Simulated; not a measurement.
Ideal-gas functions of `I[SiH]1CS1` at 400 K and 1 bar, from a frequency run at PBE0-D4/def2-TZVP.

Molar mass 202.09 g/mol, point group C1 (symmetry number 1), electronic degeneracy 1, moments of inertia 63.057, 539.778, 557.065 u Å². Harmonic wavenumbers (cm⁻¹, unscaled): 131, 167, 345, 546, 566, 596, 731, 806, 834, 957, 1013, 1419, 2272, 3125, 3212.

Use S(trans) = R[1.5 ln M + 2.5 ln T − 1.1517]; rotational temperatures θ = 24.2544 K / I; S(rot) = R[ln(√π/σ · √(T³/θAθBθC)) + 1.5]; for each mode x = 1.438777 ν̃/T, S = R[x/(eˣ − 1) − ln(1 − e⁻ˣ)] and H = RT x/(eˣ − 1); 1 cm⁻¹ = 0.0119627 kJ/mol; R = 8.31446 J/(mol·K).

Problem. By hand: the entropy, in J/(mol·K).

Solution. Translation 181.2. Rotation: θ = 0.3846, 0.0449, 0.0435 K, giving 121.9. Vibration, mode by mode: 14.65, 12.68, 7.03, 3.92, 3.71, 3.40, 2.32, 1.88, 1.73, 1.22, 1.03, 0.31, 0.02, 0.00, 0.00, in all 53.9. Electronic 0.0. Sum 357.0 J/(mol·K).

Problem. By hand: H − E and G − E in kJ/mol, counted from the electronic energy.

Solution. Zero-point energy ½ × 16720 × 0.0119627 = 100.0; thermal vibration 12.3; translation, rotation and pV give 4 RT = 13.3. H − E = 125.6 kJ/mol, and G − E = 125.6 − 400 × 357.0/1000 = -17.2 kJ/mol.

Vibration gives 15 % of the entropy, 14.6 J/(mol·K) of it from the mode under 150 cm⁻¹: soft modes count most, and the harmonic formula is weakest for them. The sum counts one conformer and one mirror image; others add a mixing term.

Wall-clock times of runs on this molecule (7 atoms): PBE0-D4/def2-TZVP relaxation, 62 s; PBE0-D4/def2-TZVP vibrational analysis, 4.6 min. They ran on 2 threads of Arm Neoverse N1. The hosts were shared, and the program was a development build.
